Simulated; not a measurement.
The gradient vanishes at this geometry of H5NSi2 (point group C1).

```xyz
8

N      0.4929    -0.7482    -0.2548
Si    -0.8687     0.3698    -0.1866
Si     2.0450    -0.7194     0.5306
H      0.3572    -1.5416    -0.8850
H     -0.8733     1.2959    -1.3631
H     -0.7597     1.1586     1.0711
H     -2.1493    -0.4064    -0.2105
H      1.7559     0.5914     1.2985
```
Charge 0, spin multiplicity 1.

Q: Minimum or saddle, according to PBE/def2-TZVP, restricted as run?

A: First-order saddle, 48i cm⁻¹. Vibrational wavenumbers (cm⁻¹): 48i, 226, 272, 578, 669, 674 (the lowest ones). The lowest imaginary mode moves mainly H5, H7, H6, H8, H4. Stepping along it and relaxing lowers the energy by 0.008 eV: the bonds are kept (that point against this one: another conformation, H–Si–N–Si torsions 0/60/61/180° against 1/22/99/142°), and the point group is then Cs (minimum).
